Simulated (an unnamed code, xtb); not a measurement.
# C4H5N3: 12 structures ranked

12 gas-phase structures of C4H5N3, from a drawn sample of its isomers (lower ones may exist). Each was relaxed with GFN2-xTB; where two conformers were screened, the lower at r2SCAN-D4/def2-SVP//GFN2-xTB is listed:

A. `C=Cn1cncn1`, a singlet
B. `C=Cn1ccnn1`, a singlet
C. `[H]/N=C/c1ncc[nH]1`, a singlet
D. `[H]/N=C\c1ncc[nH]1`, a singlet
E. `Nc1ccnnc1`, a singlet
F. `Cc1cncnn1`, a singlet
G. `C=Cn1nccn1`, a singlet
H. `C=Cc1ncn[nH]1`, a singlet
I. `Cc1ccnnn1`, a singlet
J. `Cc1cnnnc1`, a singlet
K. `C=Nc1ncc[nH]1`, a singlet
L. `C=Nc1cnc[nH]1`, a singlet

**Question.** Which do you expect lowest at r2SCAN-D4/def2-SVP//GFN2-xTB, and how would the others follow?

**Answer.** Calculated order at r2SCAN-D4/def2-SVP//GFN2-xTB: C (0.000), D (0.165), K (0.290), L (0.478), H (0.517), E (0.720), A (0.794), F (1.053), G (1.275), B (1.572), I (1.785), J (1.853) eV. Less than 1 kcal/mol parts L and H, so the order within that pair means little.

Energies above the lowest of each column, in eV; the last columns are at r2SCAN-D4/def2-SVP geometries and were run for some of them only (a dash: not run or not comparable):

| structure | GFN2-xTB | HF/STO-3G | r2SCAN-D4/def2-SVP//GFN2-xTB | r2SCAN-D4/def2-SVP | CCSD(T)/def2-SVP + ΔMP2/def2-TZVPP |
| --- | --- | --- | --- | --- | --- |
| C | 0.134 | 0.140 | 0.000 | 0.000 | 0.000 |
| D | 0.200 | 0.151 | 0.165 | – | – |
| K | 0.000 | 0.215 | 0.290 | 0.293 | 0.354 |
| L | 0.091 | 0.330 | 0.478 | 0.480 | 0.534 |
| H | 0.338 | 0.163 | 0.517 | 0.522 | – |
| E | 0.540 | 0.334 | 0.720 | 0.725 | – |
| A | 0.194 | 0.296 | 0.794 | 0.787 | – |
| F | 0.612 | 0.000 | 1.053 | – | – |
| G | 0.693 | 0.730 | 1.275 | – | – |
| B | 0.923 | 0.864 | 1.572 | – | – |
| I | 1.178 | 0.589 | 1.785 | – | – |
| J | 1.206 | 0.619 | 1.853 | – | – |

CCSD(T)/def2-SVP + ΔMP2/def2-TZVPP puts C lowest of those it was run on; GFN2-xTB picks K, HF/STO-3G picks F. Flexible structures stand in one conformer each, not always the lowest. Frequencies (GFN2-xTB) were run for C, K, L alone. ΔMP2 is the change of the MP2 energy from the smaller to the larger basis.

Over these structures GFN2-xTB departs from r2SCAN-D4/def2-SVP//GFN2-xTB by 0.225 eV on average once a common shift is removed. The r2SCAN-D4/def2-SVP//GFN2-xTB energy: about 2.3 s on a shared host (unnamed code, xtb 6.7.1).

Hardware used for the timed runs behind this: 2 threads of AMD EPYC 7R43 (Zen 3). The machines were shared, and the unnamed code was a development build.
